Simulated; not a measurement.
## One elementary step

Start structure (C$_{2}$H$_{8}$OSi, singlet), relaxed at PBE0-D4/def2-TZVP:

```json
{"atom": "Si1", "x (Å)": "-1.0137", "y (Å)": "0.0315", "z (Å)": "0.8477"}
{"atom": "C2", "x (Å)": "0.5254", "y (Å)": "-0.6679", "z (Å)": "0.0521"}
{"atom": "C3", "x (Å)": "0.8071", "y (Å)": "-0.1122", "z (Å)": "-1.3414"}
{"atom": "O4", "x (Å)": "-0.9607", "y (Å)": "1.6778", "z (Å)": "0.9888"}
{"atom": "H5", "x (Å)": "-0.3736", "y (Å)": "2.0474", "z (Å)": "1.6487"}
{"atom": "H6", "x (Å)": "-1.2003", "y (Å)": "-0.5998", "z (Å)": "2.1874"}
{"atom": "H7", "x (Å)": "-2.2013", "y (Å)": "-0.2391", "z (Å)": "-0.0020"}
{"atom": "H8", "x (Å)": "1.3763", "y (Å)": "-0.4832", "z (Å)": "0.7190"}
{"atom": "H9", "x (Å)": "0.4098", "y (Å)": "-1.7585", "z (Å)": "0.0178"}
{"atom": "H10", "x (Å)": "-0.0143", "y (Å)": "-0.3310", "z (Å)": "-2.0288"}
{"atom": "H11", "x (Å)": "1.7174", "y (Å)": "-0.5384", "z (Å)": "-1.7706"}
{"atom": "H12", "x (Å)": "0.9279", "y (Å)": "0.9734", "z (Å)": "-1.3186"}
```

The step: C₂H₈OSi (CC[SiH2]O) → SiH₂O ([O][SiH2]) + C₂H₆ (CC); bonds formed: C2–H5; bonds broken: Si1–C2, O4–H5. Basis: def2-TZVPP and def2-QZVPP; cores frozen in the correlated methods. Extrapolation: Hartree–Fock as exp(−7.88 √X), correlation as X^−2.97. Energies below are by CCSD(T) at an estimated basis limit (MP2 extrapolated from triple and quadruple zeta, plus CCSD(T) − MP2 in triple zeta).

Task: What are the electronic barrier and the energy of the step, from the start structure to the end structure? (Judge from chemistry; the value comes from the calculation.)

Result: The calculation gives: Barrier 2.977 eV; step energy 1.814 eV (uphill); reverse barrier, their difference, 1.163 eV. Barrier and step energy count from the start structure, the reverse barrier from the end structure.

The saddle point: One imaginary mode of 1469i cm⁻¹.
```
  pair  start (Å)  saddle (Å)  end (Å)
 C2–H5       3.28        1.34     1.10
Si1–C2       1.87        2.10     2.98
 O4–H5       0.96        1.43     2.77
```

Zero-point energy (harmonic, PBE0-D4): ZPE is 2.623 eV at the start and 2.503 eV at the saddle, so the barrier goes from 2.977 to 2.857 eV.

First-order rate constant out of the start structure at 298 K by transition-state theory, with harmonic vibrational free energies alone and no tunnelling: ΔA‡ = 2.870 eV, so k = (kB T/h) exp(−ΔA‡/kB T) ≈ 10^-36 s⁻¹ (an order of magnitude at best: rotation, the number of equivalent paths and anharmonicity are left out).

T1 diagnostic: at most 0.018.

Labels in which every atom is bracketed show which atoms are joined, not bond orders.

For scale, one of the runs: CCSD(T)/def2-TZVPP, 247 basis functions, launched by `dft run in.yaml --threads 4 --pin off --events-out ev --progress --plain --max-ram 9574MiB`. Hardware: 4 CPU threads of an Intel Xeon Platinum 8175M, shared host. Wall time 2.1 min; peak host memory 5.1 GiB.
